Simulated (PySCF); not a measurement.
A mixed set of molecules. Computed with PySCF 2.14.0, density-fitted response routines, TDDFT wB97X-D/def2-SVPD, vertical, gas phase, core orbitals frozen in the response. Geometries: GFN2-xTB; one conformer of each isolated species. Triplets are in the Tamm–Dancoff approximation. 'Strongest' means the level of largest summed f among the lowest 8 singlets; it needn't be the same kind of state in each.

Question: Rank by computed HOMO energy, highest first.
A. `[C-]#[N+]C(C)C`
B. `C#CCCN`
C. `F[SiH]1CCCC1`
D. `N[C@@H]1[C@H]2C[C@@H]12`

Answer: D (-8.59 eV), B (-8.91 eV), C (-10.00 eV), A (-10.52 eV).

| SMILES | HOMO (eV) | S1 (eV) | strongest (eV) | f (S1) | α (au) | f (strongest) | S1 mainly |
| --- | --- | --- | --- | --- | --- | --- | --- |
| N[C@@H]1[C@H]2C[C@@H]12 | -8.59 | 6.53 | 7.77 | 0.019 | 52.3 | 0.06 | H→L (85%) |
| C#CCCN | -8.91 | 6.58 | 7.63 | 0.017 | 56.5 | 0.06 | H→L (73%) |
| F[SiH]1CCCC1 | -10.00 | 7.50 | 8.95 | 0.005 | 68.3 | 0.11 | H→L (56%) |
| [C-]#[N+]C(C)C | -10.52 | 8.11 | 9.08 | 0.000 | 53.4 | 0.08 | H-2→L+1 (32%) |

H and L stand for HOMO and LUMO.

Run times: 4 timed runs behind this (TDDFT wB97X-D/def2-SVPD; inputs of 12 to 15 atoms) took 15 to 32 s of wall time each, on one thread of Arm Neoverse V1 (where recorded). Some hosts were shared, so the times are rough.
